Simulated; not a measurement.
Task: Valence configurations of Am I (all share [Rn]). Calculated with a radial shooting solver on a logarithmic mesh with Libxc functionals: Dirac Kohn-Sham, PBEsol, spin-unpolarised, spherical densities, finite nucleus; open shells fill j = l - 1/2 first; Fermi nuclear charge, rms radius 5.9048 fm. Order these by energy: 5f6.5 6d1 7s1 7p0.5; 5f5 7s2 7p2; 5f6 7s2 7p1; 5f7 7s2; 5f5 6d2 7s2; 5f4 6d3 7s2; 5f7 6d1 7s1; 5f9.

Result: From the lowest, in eV above it: 5f7 7s2 0.000; 5f6 7s2 7p1 2.455; 5f7 6d1 7s1 2.491; 5f6.5 6d1 7s1 7p0.5 2.845; 5f5 6d2 7s2 6.307; 5f9 7.447; 5f5 7s2 7p2 11.039; 5f4 6d3 7s2 14.081. NIST lists [Rn] 5f7 7s2 as the ground configuration; this level of theory agrees among the configurations tried. The energies are those of spherical spin-averaged densities, not of single terms. No valid solution was reached for [Rn] 5f8 7s1; [Rn] 5f7.5 6d0.5 7s1.

Timing: 10 timed runs behind this (2 unconverged or failed) lasted 0.21 to 2 s of wall time each (median 0.24 s), on one thread (processor not recorded).
